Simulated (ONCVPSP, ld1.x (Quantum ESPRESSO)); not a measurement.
# Pseudopotentials across the periodic table

Generated with ld1.x 7.5 (TM, RRKJ, ultrasoft, PAW), atompaw 4.2 or ONCVPSP 4.0.1. The cutoff is in Ry: for ld1.x and atompaw files where the sum of valence levels is converged to 10 mRy in a Bessel basis, for ONCV files where the hardest occupied wave has 1 mHa per electron of residual kinetic energy. The error is the largest all-electron minus pseudo excitation energy over each file’s own test configurations (ionisations up to +4, promotions, holes and added fractions of an electron), all of which were solved. The labels leave out finer settings (local radius, basis sizes, second energies), which also bear on the numbers. Spin-polarised tests are not counted. The rows are a selection from randomly drawn settings: files with unsolved tests, undetermined cutoffs or missed reference levels are left out.

A true bound ghost makes a file unfit for plane-wave use even where its test errors are small: the radial tests pick states by their node count and pass the ghost by.

| element | potential | cutoff (Ry) | largest error (meV) | bound ghosts |
| --- | --- | --- | --- | --- |
| Cu | ONCV, PBEsol, fully relativistic, rc 0.95/1.20/1.50 (spd), local smoothed, core correction yes, reference 3s2 3p6 3d10, qcut 14/13.1/8.8, projectors 2/2/1 | 155 | +137 | none |
| Cu | ONCV, LDA (Perdew-Wang 92), scalar-relativistic, rc 2.30/0.70/0.70 (spd), local d, core correction yes, reference 3p6 3d9 4s2, qcut 3.3/12.6/20.5, projectors 2/2/0 | 336 | -92 | s |
| Mo | ONCV, LDA (Perdew-Wang 92), fully relativistic, rc 2.15/1.35/1.95 (spd), local smoothed, core correction yes, reference 4s2 4p6 4d5 5s1, qcut 5.2/6.4/7.9, projectors 2/1/3 | 66 | +32 | none |
| In | ONCV, LDA (Perdew-Wang 92), scalar-relativistic, rc 1.20/1.75/1.75 (spd), local smoothed, core correction yes, reference 4s2 4p6 4d10 5s1.5 5p1.5, qcut 10.2/8.1/9.1, projectors 2/3/1 | 82 | -4.4 | none |
| Te | TM semilocal, PBEsol, scalar-relativistic, rc 1.22/2.00/1.40 (spd), local p, core correction no, reference 4d10 5s2 5p4 | 160 | +944 | s |
| Po | ONCV, PBE, scalar-relativistic, rc 1.35/1.65/1.25 (spd), local smoothed, core correction yes, reference 5s2 5p6 5d10 6s2 6p4, qcut 7.2/9.9/6.4, projectors 2/2/1 | 92 | -675 | none |

(1) Fill in the row for Rb: ONCV, LDA (Perdew-Zunger), scalar-relativistic, rc 2.75/2.65/2.80 (spd), local smoothed, core correction no, reference 4s2 4p6 5s1, qcut 3.6/6/3.6, projectors 2/2/1.

## Answers

(1) cutoff 13 Ry, largest error -207 meV, bound ghosts: none.

Time and hardware: 7 timed runs behind this took 2.6 to 5 s of wall time each (median 4.1 s), on one thread (processor not recorded).
